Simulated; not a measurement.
`[F][Zn][CH2][SiH3]` + `C[O][SnH]([OH])[Cl]` → `C[O][SnH]([Cl])[O][SiH3]` + `[CH3][Zn][F]`  (ligand exchange at the Si–C bond)

Program: an electronic-structure code. Geometries: PBE0-D4/def2-TZVP. ΔE: electronic, gas phase. CCSD(T)/CBS is the MP2 limit (def2-TZVPP, def2-QZVPP) plus CCSD(T) − MP2 in def2-TZVPP, frozen cores. def2 core potentials past Kr. For Sn outer-core shells are correlated without core-valence functions, which leaves a few kJ/mol of doubt a bond. Scalar relativity is left out up to krypton. One conformer a species, not always the lowest.

`[F][Zn][CH2][SiH3]`:

Cartesian coordinates in Å:
```
F -1.677 -0.784 -3.101
Zn -0.828 -0.788 -1.568
C 0.100 -0.800 0.107
Si 0.399 0.904 0.806
H -0.488 -1.395 0.812
H 1.054 -1.315 -0.043
H 1.205 1.719 -0.145
H 1.128 0.854 2.104
H -0.894 1.606 1.028
```

`C[O][SnH]([OH])[Cl]`:

Z-matrix (Å, degrees):
```
C
O 1 1.411
H 1 1.093 2 107.7
H 1 1.097 2 112.0 3 118.6
H 1 1.096 2 112.4 3 -119.1
Sn 2 1.945 1 122.2 3 170.4
Cl 6 2.325 2 105.6 1 -40.8
O 6 1.938 2 104.5 1 -157.1
H 6 1.692 2 116.4 1 82.3
H 8 0.961 6 112.7 2 41.2
```

`C[O][SnH]([Cl])[O][SiH3]`:

```xyz
13

C    -0.765   -2.039   -0.346
O    -1.663   -0.999   -0.679
Sn   -1.023    0.812   -0.933
Cl    0.671    0.744   -2.515
O    -0.159    1.374    0.709
Si    1.362    1.329    1.316
H    -0.309   -1.886    0.639
H    -1.336   -2.970   -0.318
H     0.034   -2.148   -1.088
H    -2.298    1.837   -1.334
H     2.225    2.357    0.676
H     1.279    1.596    2.774
H     1.983   -0.008    1.099
```

`[CH3][Zn][F]`:

Cartesian coordinates in Å:
```
C -0.408 -0.552 -0.278
Zn 0.646 0.874 0.440
F 1.613 2.182 1.098
H -0.786 -0.284 -1.266
H 0.192 -1.459 -0.369
H -1.258 -0.761 0.374
```

```
                   species  MP2/CBS(def2) energy (Eh)
      `[F][Zn][CH2][SiH3]`                -2208.33224
     `C[O][SnH]([OH])[Cl]`                 -865.20959
`C[O][SnH]([Cl])[O][SiH3]`                -1155.50728
            `[CH3][Zn][F]`                -1918.07373
```

Work out ΔE.

ΔE = (-1155.50728) + (-1918.07373) − (-2208.33224) − (-865.20959) = -0.03918 Eh = -102.9 kJ/mol. CCSD(T)/CBS gives -101.6 kJ/mol.

Largest T1 diagnostic among the species: 0.016.

The D4 term adds −4.5 kJ/mol with B3LYP and −3.0 kJ/mol with PBE0; it sums over pairs of atoms, weighted by their polarisabilities, and B3LYP, whose exchange is more repulsive, gets the larger term. From PBE to PBE0 (25 % exact exchange), in def2-TZVPP and without D4, ΔE moves by −4.5 kJ/mol. In def2-TZVPP, CCSD(T) changes the Hartree–Fock value by +15.4 kJ/mol (the triples alone add +2.1 kJ/mol) and MP2 by +14.2 kJ/mol.

B3LYP here is the variant with VWN-RPA as its local correlation; programs differ in this.

Wall times of runs on species here (6 to 13 atoms): PBE0-D4/def2-TZVPP single point (4 runs), 0.75 to 8 s each on 2 to 4 threads, plus one NVIDIA H100 GPU for one of the runs; MP2/def2-QZVPP single point (2 runs), 6 to 11 s each on one NVIDIA H100 GPU, with 2 threads; PBE0-D4/def2-TZVP vibrational analysis, 15 s on 4 threads; CCSD(T)/def2-TZVPP single point (2 runs), 9 to 28 s each on one NVIDIA H100 GPU, with 2 threads; PBE0-D4/def2-TZVP relaxation (4 runs), 5.5 s to 3 min each on 2 to 4 threads, plus one NVIDIA H100 GPU for 2 of the runs. They ran on various AMD EPYC, Arm Neoverse and Intel Xeon processors. The hosts and some GPUs were shared, and the program was a development build.
